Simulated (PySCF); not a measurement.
A species of formula C7H10F2O has this rotational fingerprint, computed with PySCF, PBE0-D3(BJ)/def2-SVP geometry optimisation, gas phase:

* Rotational constants: A = 4692, B = 423.2, C = 415.8 MHz
* Dipole components: |μa| = 2.37 D, |μb| = 0.52 D, |μc| = 1.67 D
* Inertial defect: -86.40 u·Å²
* κ: -1.00

Task: Which candidate fits, each taken in the one conformer that was computed?
A. `[CH3:1][O:2][C@@H:3]1[CH2:4][CH2:5][CH:6]=[C:7]1[CH:8]([F:9])[F:10]` with C1–O2–C3–C4 -75°, C6–C7–C8–F9 117°, O2–C3–C4–C5 -139°, C3–C4–C5–C6 20°, C4–C5–C6–C7 -13°, O2–C3–C7–C6 136°
B. `[F:1][CH2:2][C@@H:3]1[CH2:4][C@H:5]2[CH2:6][CH2:7][C@:8]1([F:9])[O:10]2` with F1–C2–C3–C4 -58°
C. `[F:1][CH:2]([F:3])[O:4][CH2:5][CH2:6][CH:7]=[C:8]1[CH2:9][CH2:10]1` with F1–C2–O4–C5 -80°, C2–O4–C5–C6 81°, O4–C5–C6–C7 179°, C5–C6–C7–C8 -118°

Result: C. It is FC(F)OCCC=C1CC1, a near-prolate asymmetric top, point group C1. The candidates at the same level (rigid rotor, commonest isotopes):

| SMILES | A (MHz) | B (MHz) | C (MHz) | μa (D) | μb (D) | μc (D) | Δ (u·Å²) | point group | rotor |
| --- | --- | --- | --- | --- | --- | --- | --- | --- | --- |
| FC(F)OCCC=C1CC1 | 4692 | 423.2 | 415.8 | 2.37 | 0.52 | 1.67 | -86.40 | C1 | near-prolate asymmetric top |
| FC[C@@H]1C[C@H]2CC[C@]1(F)O2 | 2245 | 1157 | 921.6 | 1.75 | 1.33 | 1.39 | -113.65 | C1 | asymmetric top |
| CO[C@@H]1CCC=C1C(F)F | 1709 | 1082 | 732.4 | 2.76 | 0.95 | 0.11 | -72.67 | C1 | asymmetric top |

`CO[C@@H]1CCC=C1C(F)F` has B 156 % too high; `FC[C@@H]1C[C@H]2CC[C@]1(F)O2` has B 173 % too high. No structure here is proved a minimum.

Time and hardware: 3 timed runs behind this (PBE0-D3(BJ)/def2-SVP geometry optimisation; inputs of 20 atoms) took 2.9 to 6.1 min of wall time each, on one thread of Arm Neoverse V1 (where recorded). Some hosts were shared, so the times are rough.
